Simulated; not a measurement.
Question: These are the eigenvalues of the occupied orbitals of an atom or ion with whole-number occupations (Ry). Method: Dirac Kohn-Sham, LB94 model potential, spin-unpolarised, spherical densities, finite nucleus; Fermi nuclear charge, rms radius of each element as measured or else 0.836 A^(1/3) + 0.57 fm; computed with a radial shooting solver on a logarithmic mesh with Libxc functionals.

| orbital | eigenvalue |
|---|---|
| 1s1/2 | -9736.867 |
| 2s1/2 | -1880.545 |
| 2p1/2 | -1821.479 |
| 2p3/2 | -1451.655 |
| 3s1/2 | -504.3201 |
| 3p1/2 | -476.4970 |
| 3p3/2 | -390.1507 |
| 3d3/2 | -345.5331 |
| 3d5/2 | -328.5552 |
| 4s1/2 | -152.9226 |
| 4p1/2 | -140.0440 |
| 4p3/2 | -116.9698 |
| 4d3/2 | -96.30322 |
| 4d5/2 | -92.12336 |
| 4f5/2 | -64.99680 |
| 4f7/2 | -63.84505 |
| 5s1/2 | -55.39814 |
| 5p1/2 | -50.08301 |
| 5p3/2 | -43.86801 |
| 5d3/2 | -35.82866 |
| 5d5/2 | -34.82884 |
| 6s1/2 | -27.36252 |

Which element is it, and in what charge state? The configuration may be excited. Open shells, if any, fill j = l - 1/2 first.

Answer: Z = 97, berkelium, charge +18: Bk18+ in [Xe] 4f14 5d10 6s1. The list shows which subshells hold electrons but not how many an open one holds; the 1s level, -4868.4 hartree, gives Z - s = 98.7 by -(Z - s)^2/2, which with screening and relativity narrows Z to a few neighbours, and the depths of the outer levels then fix element, charge and occupations together.

Time and hardware: the calculation behind this took 0.2 s of wall time on one thread (processor not recorded).
